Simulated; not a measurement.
Reactions of `[NH]=[V]([NH2])([OH])[F]`.

Program: an electronic-structure code. Geometries: PBE0-D4/def2-TZVP. ΔE: electronic, gas phase. CCSD(T)/CBS adds triple-zeta CCSD(T) − MP2 to the extrapolated MP2 energy (def2 sets, frozen cores). Elements past krypton have def2 core potentials. For V, Zr outer-core shells are correlated without core-valence functions, which leaves a few kJ/mol of doubt a bond. Scalar relativity is left out up to krypton. Each species was taken in one conformer, which may not be the lowest.

Problem. Order these by ΔE at CCSD(T)/CBS, lowest first. (Best estimate.)
A. `[NH]=[V]([NH2])([OH])[F]` + `C/N=C(\N)O` → `[NH]=[V]([NH2])([NH2])[F]` + `CN=C(O)O`
B. `[NH]=[V]([NH2])([OH])[F]` + `CC1(O)C=N1` → `[CH3][V](=[NH])([OH])[F]` + `NC1(O)C=N1`
C. `[NH]=[V]([NH2])([OH])[F]` + `FC(F)(F)F` → `[NH]=[V]([NH2])([F])[F]` + `OC(F)(F)F`
D. `[NH]=[V]([NH2])([OH])[F]` + `CO[SiH](C)N` → `[NH]=[V]([NH2])([NH2])[OH]` + `CO[SiH](C)F`
E. `[NH]=[V]([NH2])([OH])[F]` + `CO[SiH2]N[SiH2]Cl` → `[NH]=[V]([NH2])([OH])[Cl]` + `CO[SiH2]N[SiH2]F`
F. `[NH]=[V]([NH2])([OH])[F]` + `[OH][Zr]([OH])([Cl])[Cl]` → `[NH]=[V]([OH])([OH])[F]` + `[NH2][Zr]([OH])([Cl])[Cl]`

Solution. E (-0.50 eV), C (-0.36 eV), D (-0.17 eV), F (+0.31 eV), A (+0.64 eV), B (+1.20 eV).

Largest T1 diagnostic: 0.031, for `[CH3][V](=[NH])([OH])[F]`, so its coupled-cluster energy is less sure.

Wall times of runs on species here: PBE0-D4/def2-TZVP vibrational analysis (15 runs), 22 s to 7.5 min each. They ran on 2 to 4 threads of various AMD EPYC, Arm Neoverse and Intel Xeon processors (where recorded), plus one NVIDIA H100 GPU for one of the runs. Some shared hosts and GPUs; development build.
